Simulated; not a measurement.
Species: Mc I. Configuration: [Rn] 5f14 6d10 7s2 7p3 (a chosen configuration; the ground configuration is not known). Calculated with a radial shooting solver on a logarithmic mesh with Libxc functionals: scalar-relativistic Kohn-Sham, PBEsol, spin-polarised, spherical densities, point nucleus; open shells are filled with parallel spins first (spin-orbit coupling, left out, can overturn this in heavy ions).

Unscreened Slater integrals over Kohn-Sham orbitals (hartree). They are taken over the spin-up orbitals.

integral,value
"F0(7p,7p)",0.28017
"F2(7p,7p)",0.15077
"F0(7p,7s)",0.32950
"G1(7p,7s)",0.15025
"F0(7p,6d)",0.34671
"F2(7p,6d)",0.11249
"G1(7p,6d)",0.048763
"G3(7p,6d)",0.038723
"F0(7p,6p)",0.35697
"F2(7p,6p)",0.078651
"G0(7p,6p)",0.011149
"G2(7p,6p)",0.015558
"F0(7s,7s)",0.43908
"F0(7s,6d)",0.49611
"G2(7s,6d)",0.16980
"F0(7s,6p)",0.53010
"G1(7s,6p)",0.066927
"F0(6d,6d)",0.61017
"F2(6d,6d)",0.32591
"F4(6d,6d)",0.21976
"F0(6d,6p)",0.69257
"F2(6d,6p)",0.34591
"G1(6d,6p)",0.39221
"G3(6d,6p)",0.24840
"F0(6p,6p)",0.83382
"F2(6p,6p)",0.45743

Derived for the open shells (J is the average intra-shell exchange parameter used in DFT+U). 7p: J = F2/5 = 0.03015 hartree.

Cost: the calculation behind this needed 0.49 s (wall time) on one thread (processor not recorded).
